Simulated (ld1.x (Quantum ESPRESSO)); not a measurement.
Building the PAW potential for gold (PBE, scalar-relativistic).

ld1.x (Quantum ESPRESSO) 7.5 input, shortened:

```
&input
   title='Au', zed=79., rel=1, dft='PBE', iswitch=3,
   config='[Xe] 4f14 5d10 6s1 6p0'
 /
 &inputp
   pseudotype=3, lpaw=.true., tm=.true., lloc=-2, rcloc=1.50,
   nlcc=.true., new_core_ps=.true., rcore=0.45,
   which_augfun='PSQ', rmatch_augfun_nc=.true.
 /
8
5S  1  0   2.00   0.00  1.45  1.90  0.0
6S  2  0   1.00   0.00  1.45  1.90  0.0
5P  2  1   6.00   0.00  1.70  2.00  0.0
6P  3  1   0.00   0.00  1.70  2.00  0.0
5D  3  2  10.00   0.00  2.35  2.60  0.0
5D  3  2   0.00  -0.10  2.35  2.60  0.0
4F  4  3  14.00   0.00  0.40  0.55  0.0
4F  4  3   0.00  -5.65  0.40  0.55  0.0
 &test
   configts(1)='4f14 5s2 5p6 5d10 6s1 6p0'
 /
```

All-electron outer shells of the reference configuration (PBE, scalar-relativistic, ld1.x):

| shell | level (eV) | outermost node (bohr) | outermost maximum (bohr) |
| --- | --- | --- | --- |
| 4p | -546.41 | 0.22 | 0.40 |
| 4d | -325.90 | 0.20 | 0.41 |
| 5s | -108.37 | 0.48 | 0.84 |
| 4f | -81.12 | – | 0.37 |
| 5p | -59.78 | 0.52 | 0.96 |
| 5d | -6.88 | 0.56 | 1.21 |
| 6s | -5.76 | 1.11 | 2.32 |
| 6p | -0.77 | 1.32 | 3.64 |

(1) Is a potential produced?

## Answers

(1) No. ld1.x (Quantum ESPRESSO) 7.5 stopped with "compute_chi: chi too large beyond r_c": the function χ = (ε − T − V_loc)φ does not vanish beyond the cutoff radius.

Cost: the run behind this lasted 0.81 s of wall time on one thread (processor not recorded).
